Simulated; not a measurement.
Species: Rg. Configuration: [Rn] 5f14 6d10 7s1 (a chosen configuration; the ground configuration is not known). All-electron calculation, Dirac Kohn-Sham, PW91, spin-unpolarised, spherical densities, finite nucleus; Fermi nuclear charge, rms radius 6.05 fm (estimated from 0.836 A^(1/3) + 0.57 fm). Program: a radial shooting solver on a logarithmic mesh with Libxc functionals.

Radial electron density D(r) = 4 pi r^2 rho(r):

r (bohr)  D(r) (e/bohr)
0.001349          92.88
0.001843          121.0
0.002518          151.2
0.00344           178.7
0.0047            196.7
0.006421          199.1
0.008772          185.7
0.01198           169.4
0.01637           172.3
0.02237           201.5
0.03056           224.5
0.04174           205.5
0.05703           186.4
0.07791           218.5
0.1064            214.0
0.1454            159.8
0.1986            175.0
0.2714            143.8
0.3708            76.58
0.5065            73.06
0.692             52.96
0.9453            28.79
1.291             16.36
1.764             8.374
2.41              3.520
3.293             1.068
4.499            0.2001
6.146           0.02143
8.396         0.0008575

D(r) has 5 maxima, at r = 0.00574, 0.0313, 0.0900, 0.213, 0.494 bohr, and minima at 0.0136, 0.0548, 0.156, 0.421 bohr, inside which lie 2.24, 10.54, 30.38, 63.57 electrons.

The calculation behind this needed 0.23 s on one thread (processor not recorded).
